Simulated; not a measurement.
Reactions of B₂H₄OS, SMILES `BB(O)S`.

Calculated with an electronic-structure code (gas phase, PBE0-D4/def2-TZVP geometries, no zero-point term in ΔE). CBS: MP2 limit from def2 TZ/QZ plus the TZ coupled-cluster correction, frozen cores. This one scheme is used for every species. Double bonds are as drawn, so ΔE can hold a change between cis and trans. DFT in def2-TZVPP. Elements past krypton have def2 core potentials. For Br, Ga, Ge, Se, Sn outer-core shells are correlated without core-valence functions, which leaves a few kJ/mol of doubt a bond. Scalar relativity is left out up to krypton. One conformer a species, not always the lowest.

```
                                                                   reaction  CCSD(T)/CBS(def2) (kcal/mol)
`BB(O)S` + `[F][GeH2][SiH2][SiH3]` → `OB(S)[SiH2][SiH3]` + `[BH2][GeH2][F]`                             ?
              `BB(O)S` + `O=CO[SiH2][SiH3]` → `O=COB(O)S` + `B[SiH2][SiH3]`                          -9.0
                                     `BB(O)S` + `C[SeH]` → `B[Se]C` + `OBS`                             ?
          `BB(O)S` + `C[CH2][SnH2][SiH3]` → `CCB(O)S` + `[BH2][SnH2][SiH3]`                          -9.9
                          `BB(O)S` + `CN[SiH2]Cl` → `BN(C)[SiH2]Cl` + `OBS`                         -39.6
                                  `BB(O)S` + `O[SiH3]` → `BBO` + `O[SiH2]S`                           0.3
                  `BB(O)S` + `C[O][GaH][OH]` → `COB(O)S` + `[BH2][GaH][OH]`                             ?
                      `BB(O)S` + `C=N[SiH](N)O` → `BB(O)N=C` + `N[SiH](O)S`                          -2.2
                              `BB(O)S` + `NC/N=C/S` → `OB(S)S` + `B/C=N/CN`                         -25.9
             `BB(O)S` + `[F][Ga]([F])[Br]` → `BB(O)Br` + `[F][Ga]([F])[SH]`                          -0.6
```

Question: Fill in the missing values. (Best estimate.)

Answer: the program gave: `BB(O)S` + `[F][GeH2][SiH2][SiH3]` → `OB(S)[SiH2][SiH3]` + `[BH2][GeH2][F]`: +3.8 kcal/mol; `BB(O)S` + `C[SeH]` → `B[Se]C` + `OBS`: -30.8 kcal/mol; `BB(O)S` + `C[O][GaH][OH]` → `COB(O)S` + `[BH2][GaH][OH]`: -17.4 kcal/mol.

Largest T1 diagnostic: 0.016, for `O=CO[SiH2][SiH3]`.

Wall times of runs on species here (4 to 14 atoms): PBE0-D4/def2-TZVPP single point (30 runs), 0.85 to 4.7 s each on 2 to 4 threads, plus one NVIDIA H100 GPU for one of the runs; PBE0-D4/def2-TZVP vibrational analysis (23 runs), 20 s to 3.3 min each on 2 to 4 threads, plus one NVIDIA H100 GPU for one of the runs. They ran on various AMD EPYC, Arm Neoverse and Intel Xeon processors (where recorded). Some hosts and some GPUs were shared, so the times are rough. The program was a development build.
